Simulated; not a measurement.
Gas-phase electronic energies from the program, PBE0-D4/def2-TZVP geometries. CBS: MP2 limit from def2 TZ/QZ plus the TZ coupled-cluster correction, frozen cores. DFT in def2-TZVPP. Each species was taken in one conformer, which may not be the lowest.

`C#CCC(C)=O` + `C[SiH2]BS` → `C#CSB[SiH2]C` + acetone  (substitution at a C–C bond)

`C#CCC(C)=O`:

```xyz
12

C    -0.570    2.359    0.242
C    -0.517    1.222    0.622
C    -0.435   -0.151    1.077
C     0.430   -1.087    0.229
C     0.546   -0.789   -1.234
O     0.954   -2.036    0.750
H    -0.619    3.369   -0.091
H    -0.066   -0.207    2.103
H    -1.439   -0.595    1.084
H     1.055   -1.608   -1.739
H     1.104    0.141   -1.371
H    -0.442   -0.620   -1.671
```

`C[SiH2]BS`:

Cartesian coordinates in Å:
```
C -0.453 0.948 -1.437
Si 0.278 -0.463 -0.435
B -0.454 -0.531 1.433
S 0.554 -0.531 2.880
H -0.226 1.912 -0.976
H -0.051 0.952 -2.452
H -1.540 0.851 -1.501
H 1.766 -0.330 -0.389
H -0.024 -1.759 -1.113
H -1.624 -0.577 1.675
H 1.774 -0.471 2.313
```

`C#CSB[SiH2]C`:

```xyz
13

C     0.616    1.195   -1.568
C     0.707    1.970   -0.594
S     1.120    1.997    0.985
B     1.372    0.370   -0.165
Si    0.121   -1.105    0.407
C    -1.638   -0.502    0.673
H     0.426    0.877   -2.570
H     2.543    0.255   -0.377
H     0.625   -1.744    1.659
H     0.115   -2.177   -0.635
H    -1.675    0.259    1.455
H    -2.287   -1.329    0.971
H    -2.044   -0.066   -0.242
```

`CC(C)=O`:

Cartesian coordinates in Å:
```
C -0.610 -0.905 0.686
C -0.116 0.488 0.398
C 0.665 0.671 -0.876
O -0.333 1.407 1.148
H -1.177 -1.295 -0.164
H 0.242 -1.576 0.831
H -1.230 -0.905 1.580
H 0.021 0.465 -1.736
H 1.044 1.690 -0.941
H 1.494 -0.040 -0.925
```

```
             level  ΔE (kcal/mol)
        r2SCANh-D4            8.5
           ωB97X-V           12.8
SCS-MP2/def2-TZVPP           10.7
      HF/CBS(def2)           28.4
```

What does CCSD(T)/CBS give? (Estimate.)

Computed: +11.6 kcal/mol. The listed levels differ from it by -3.1, 1.2, -0.9, 16.8 kcal/mol.

Largest T1 diagnostic among the species: 0.014.

From r2SCAN to r2SCAN0 (25 % exact exchange), in def2-TZVPP and without D4, ΔE moves by +1.3 kcal/mol. At CCSD(T), def2-SVP lies +2.4 kcal/mol from the extrapolated value and def2-TZVPP +0.5 kcal/mol. In def2-TZVPP, CCSD(T) changes the Hartree–Fock value by −16.6 kcal/mol (the triples alone add −3.6 kcal/mol) and MP2 changes it by −22.8 kcal/mol.

CCSD(T)/CBS has its own doubt, a few kJ/mol and more with outer-core shells, so smaller differences from it don't rank the levels.

Wall-clock times of runs on species here (10 to 13 atoms): PBE0-D4/def2-TZVPP single point (4 runs), 1.6 to 6 s each; CCSD(T)/def2-SVP single point (4 runs), 2.8 to 9.5 s each; r2SCANh-D4/def2-TZVPP single point (4 runs), 2.4 to 8.5 s each; PBE0-D4/def2-TZVP relaxation (4 runs), 24 to 79 s each; PBE0-D4/def2-TZVP vibrational analysis (4 runs), 97 s to 4.9 min each; CCSD(T)/def2-TZVPP single point (4 runs), 57 s to 9.4 min each. They ran on 2 to 4 threads of various AMD EPYC and Intel Xeon processors (where recorded). Some hosts were shared with other jobs. The program was a development build.
